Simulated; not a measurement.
Computed with frozen-core CCSD(T)/cc-pVTZ // PBE-D3(BJ)/def2-TZVP. The restricted HF reference is unstable towards unrestricted orbitals.

Input:
```yaml
crystal:
  periodic: [false, false, false]
  atoms:
    - { symbol: C, position_ang: [-0.731677, 0.723483, -0.070661] }
    - { symbol: C, position_ang: [-0.804497, -0.632191, 0.015098] }
    - { symbol: O, position_ang: [0.477862, -1.122377, 0.088386] }
    - { symbol: C, position_ang: [1.260768, -0.004539, 0.041028] }
    - { symbol: N, position_ang: [0.604822, 1.112198, -0.052748] }
    - { symbol: H, position_ang: [-1.537417, 1.446753, -0.143701] }
    - { symbol: H, position_ang: [-1.603985, -1.362691, 0.036747] }
    - { symbol: H, position_ang: [2.334126, -0.160636, 0.085851] }
basis:
  gaussian: { orbitals: cc-pVTZ }
correlation:
  method: ccsd_t
```

Output:

```
Functional definition: HF
1137 factors; integrals over basis functions are off by at most 9.7e-4 eV
mean field evaluation 1: about -6655.9061 eV, gradient 3.2e1 eV
mean field evaluation 2: about -6656.2929 eV, gradient 3.2e1 eV
mean field evaluation 4: about -6658.9984 eV, gradient 5.1e0 eV
mean field evaluation 8: about -6659.0773 eV, gradient 4.3e-1 eV
mean field evaluation 16: about -6655.9070 eV, gradient 3.2e1 eV
mean field -6659.07836512 eV, -244.7166162325 hartree, gradient 1.8e-6 eV, S^2 0.000000; 0 other end points of the search recorded, 0 dependent functions left out; unrestricted orbitals would lower it
5 core orbitals not correlated
reference -6659.07836512 eV, -244.7166162325 hartree; 13, 13 occupied and 174, 174 virtual orbitals, 1137 factors
second order -24.61912062 eV of doubles, -0.00000000 eV of singles
cycle   1  -23.99328989 eV  change    6.3e-1 eV  update   1.2e-1
cycle   2  -24.68454302 eV  change   -6.9e-1 eV  update   3.9e-2
cycle   3  -24.84117066 eV  change   -1.6e-1 eV  update   1.9e-2
cycle   4  -24.82251761 eV  change    1.9e-2 eV  update   5.0e-3
cycle   5  -24.82207714 eV  change    4.4e-4 eV  update   2.7e-3
cycle   6  -24.82379169 eV  change   -1.7e-3 eV  update   9.3e-4
cycle   7  -24.82313282 eV  change    6.6e-4 eV  update   4.5e-4
cycle   8  -24.82292138 eV  change    2.1e-4 eV  update   1.4e-4
cycle   9  -24.82298583 eV  change   -6.4e-5 eV  update   4.1e-5
cycle  10  -24.82297354 eV  change    1.2e-5 eV  update   1.3e-5
perturbative correction -1.27333005 eV, -0.0467940162 hartree
Total energy: -6685.17466871 eV, -245.6756377009 hartree
```

Cost: roughly 60 core-seconds.
